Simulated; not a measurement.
```yaml
crystal:
  periodic: [false, false, false]
  atoms:
    - {symbol: C, position_ang: [-0.746996, -1.222809, 0.064696]}
    - {symbol: C, position_ang: [0.404303, -0.319691, -0.189488]}
    - {symbol: F, position_ang: [1.396287, -0.984684, -0.781859]}
    - {symbol: Al, position_ang: [0.676005, 1.560047, 0.424503]}
    - {symbol: Cl, position_ang: [-0.268642, 1.033307, -1.637245]}
    - {symbol: H, position_ang: [-1.615445, -0.659371, 0.401710]}
    - {symbol: H, position_ang: [-1.001443, -1.825511, -0.809796]}
    - {symbol: H, position_ang: [-0.437858, -1.897845, 0.871041]}
    - {symbol: H, position_ang: [-0.445528, 2.095554, 1.404917]}
    - {symbol: H, position_ang: [2.122417, 2.169805, 0.254521]}
basis:
  gaussian: {orbitals: STO-3G, point_charges: [{charge: 2.00, position_ang: [5.489, 0.049, -0.950]}]}
hamiltonian: {xc: {name: r2SCAN50}}
scf: {lower_state_search: light}
multiplicity: 3
output: {forces: true}
```

```sh
$ dft run in.yaml --threads 4 --pin off --events-out ev --progress --plain --max-ram 10444MiB
```

It prints (some lines left out):

```
Error: YAML parse error: error: line 18 column 1: unknown field `multiplicity`, expected one of crystal, accuracy, basis, kpoints, hamiltonian, magnetization, projection, total_charge, correlation, batch, efield, external_charges, scf, relax, neb, saddle, md, ramp, phonons, dielectric, real_time, elastic, magnetic_configurations, gw, evaluate, workflow, output, checkpoint, execution
16 | hamiltonian: {xc: {name: r2SCAN50}}
17 | scf: {lower_state_search: light}
18 | multiplicity: 3
19 | output: {forces: true}
```

(1) What is wrong with this run?

Answers

(1) The input holds a key that doesn't belong there. The input was rejected before any iteration.
